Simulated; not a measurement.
Ionisation of the polonium ion Po+, [Hg] 6p3, to [Hg] 6p2 as the strength of local exchange is varied. All-electron calculation, scalar-relativistic Kohn-Sham, Slater X-alpha exchange (alpha = 2/3 is LDA exchange), no correlation, spin-polarised, spherical densities, finite nucleus; open shells are filled with parallel spins first (spin-orbit coupling, left out, can overturn this in heavy ions); Fermi nuclear charge, rms radius 5.5628 fm. Program: a radial shooting solver on a logarithmic mesh with Libxc functionals.

| alpha | E(Po+) (hartree) | exchange (hartree) | IE (eV) | -e of the level emptied (eV) | <r> of it (bohr) |
|---|---|---|---|---|---|
| 0.667 | -22164.8850 | -382.2153 | 16.987 | 13.024 (6p) | 2.637 |
| 0.88 | -22288.0752 | -507.1174 | 19.616 | 15.546 (6p) | 2.514 |
| 0.934 | -22319.4168 | -539.0009 | 20.311 | 16.216 (6p) | 2.486 |
| 0.967 | -22338.5919 | -558.5287 | 20.740 | 16.632 (6p) | 2.469 |
| 0.972 | -22341.4987 | -561.4903 | 20.806 | 16.695 (6p) | 2.466 |
| 0.998 | -22356.6200 | -576.9030 | 21.147 | 17.027 (6p) | 2.453 |
| 1.035 | -22378.1568 | -598.8716 | 21.638 | 17.503 (6p) | 2.434 |

NIST Atomic Spectra Database: 19 +/- 1.7 eV (semi-empirical). The Delta-SCF value meets it near alpha = 0.85. Open shells are spherical and high-spin; term and fine-structure splittings are not resolved. Spin-orbit splitting is averaged out at the scalar-relativistic level.

Run times: 14 timed runs behind this took 0.35 to 0.37 s of wall time each (median 0.37 s), on one thread (processor not recorded).
